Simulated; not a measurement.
Results of a calculation; reference values are marked as such.
Ionisation ladder of silver, from Ag to Ag21+. Each ion is in the ground configuration listed by NIST, and IE = E(next ion) - E(this ion). Code: a radial shooting solver on a logarithmic mesh with Libxc functionals. Model: Dirac Kohn-Sham, BLYP, spin-unpolarised, spherical densities, finite nucleus; open shells fill j = l - 1/2 first; Fermi nuclear charge, rms radius 4.5454 fm.

| species | configuration | IE, Delta-SCF (eV) | <r> HOMO (bohr) | IE, NIST (eV) | kind | error (eV) |
|---|---|---|---|---|---|---|
| Ag | [Kr] 4d10 5s1 | 7.873 | 3.16 | 7.576 | exp. | +0.296 |
| Ag+ | [Kr] 4d10 | 21.794 | 1.40 | 21.484 | exp. | +0.309 |
| Ag2+ | [Kr] 4d9 | 35.791 | 1.32 | 34.8 | semi-emp. | +0.991 |
| Ag3+ | [Kr] 4d8 | 51.237 | 1.26 | 49 | theory | +2.237 |
| Ag4+ | [Kr] 4d7 | 67.907 | 1.21 | 65 | theory | +2.907 |
| Ag5+ | [Kr] 4d6 | 85.655 | 1.16 | 82 | theory | +3.655 |
| Ag6+ | [Kr] 4d5 | 104.38 | 1.13 | 106 | theory | -1.6 |
| Ag7+ | [Kr] 4d4 | 124.95 | 1.08 | 125 | theory | -0.1 |
| Ag8+ | [Kr] 4d3 | 145.53 | 1.05 | 145 | theory | +0.4 |
| Ag9+ | [Kr] 4d2 | 166.90 | 1.03 | 167 | theory | -0.1 |
| Ag10+ | [Kr] 4d1 | 189.03 | 1.00 | 188 | theory | +1.0 |
| Ag11+ | [Kr] | 271.32 | 0.901 | 271.5 | semi-emp. | -0.1 |
| Ag12+ | [Ar] 3d10 4s2 4p5 | 296.42 | 0.887 | 294 | theory | +2.4 |
| Ag13+ | [Ar] 3d10 4s2 4p4 | 321.98 | 0.875 | 321 | theory | +1.0 |
| Ag14+ | [Ar] 3d10 4s2 4p3 | 347.97 | 0.862 | 347 | theory | +1.0 |
| Ag15+ | [Ar] 3d10 4s2 4p2 | 382.22 | 0.834 | 381 | theory | +1.2 |
| Ag16+ | [Ar] 3d10 4s2 4p1 | 409.47 | 0.822 | 408.4 | semi-emp. | +1.0 |
| Ag17+ | [Ar] 3d10 4s2 | 475.18 | 0.794 | 469 | theory | +6.2 |
| Ag18+ | [Ar] 3d10 4s1 | 503.67 | 0.785 | 500.9 | semi-emp. | +2.8 |
| Ag19+ | [Ar] 3d10 | 885.30 | 0.337 | 885 | theory | +0.3 |
| Ag20+ | [Ar] 3d9 | 950.28 | 0.331 | 946 | theory | +4.3 |
| Ag21+ | [Ar] 3d8 | 1016.9 | 0.326 | 1013 | theory | +3.9 |

Reference values: NIST Atomic Spectra Database (exp. = measured, semi-emp. = semi-empirical, theory = theoretical value adopted there). The ionisation energy per charge of the ion left behind rises most, in proportion, at Ag19+ ([Ar] 3d10), from 26.509 to 44.265 eV. Against the entries that are not theoretical the mean signed error is +1.5 % and the largest +3.9 %. Spin polarisation and multiplet splitting are left out, so open shells lie too high by an amount that depends on their filling.

Beside tabulated values, note that spin-unpolarised runs miss the spin-polarisation part of the exchange energy of open shells.

Time and hardware: 23 timed runs behind this took 0.07 to 0.12 s of wall time each (median 0.09 s), on one thread (processor not recorded).
